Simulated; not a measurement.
**Match the barriers**

Saddle point of CH₉NOSi, singlet (CH₆OSi ([CH3][O][SiH3]) + NH₃ → SiNH₅ ([NH2][SiH3]) + CH₄O ([CH3][OH]); bonds formed: Si1–N8, O2–H7; bonds broken: Si1–O2, H7–N8), PBE0-D4/def2-TZVP structure:

```
13
angstrom
Si -0.5112 1.0337 0.5198
O 0.1374 -0.2898 -0.8623
C -0.4928 -1.4998 -1.1502
H -1.5189 -0.0075 0.8799
H -0.7551 1.9944 -0.5833
H -0.6881 1.9469 1.7200
H 1.1087 -0.1062 -0.0740
N 1.3069 0.6777 0.8353
H 0.1230 -2.3583 -0.8513
H -0.6907 -1.5857 -2.2241
H -1.4530 -1.5789 -0.6195
H 1.5045 0.3190 1.7607
H 1.9292 1.4545 0.6489
```

Program: an electronic-structure code. Basis: def2-TZVPP, with def2-QZVPP for the basis limit. Cores are frozen in the correlated methods. B3LYP uses VWN-RPA correlation. Extrapolation: Hartree–Fock as exp(−7.88 √X), correlation as X^−2.97. Four methods, as single points on the PBE0-D4 structures, gave these electronic barriers from the start structure: 30.60, 32.61, 36.63, 48.60 kcal/mol.

(1) The methods were, in alphabetical order, B3LYP-D4, BHLYP-D4, BLYP-D4, HF. Which gave which? (A judgement: the text doesn't fix the answer.)

No T1 diagnostic of these runs exceeds 0.011.

Results:

(1) Computed: BLYP-D4 30.60; B3LYP-D4 32.61; BHLYP-D4 36.63; HF 48.60 kcal/mol. For comparison, CCSD(T) at an estimated basis limit (MP2 extrapolated from triple and quadruple zeta, plus CCSD(T) − MP2 in triple zeta) gives 33.20 kcal/mol.

Labels in which every atom is bracketed show which atoms are joined, not bond orders.

For scale, one of the runs: CCSD(T)/def2-TZVPP, 261 basis functions, launched by `dft run in.yaml --threads 4 --pin off --events-out ev --progress --plain --max-ram 9574MiB`. Time: 2.1 min of wall clock on 4 CPU threads of an Arm Neoverse V2; the host was shared. Peak host memory: 6.3 GiB.
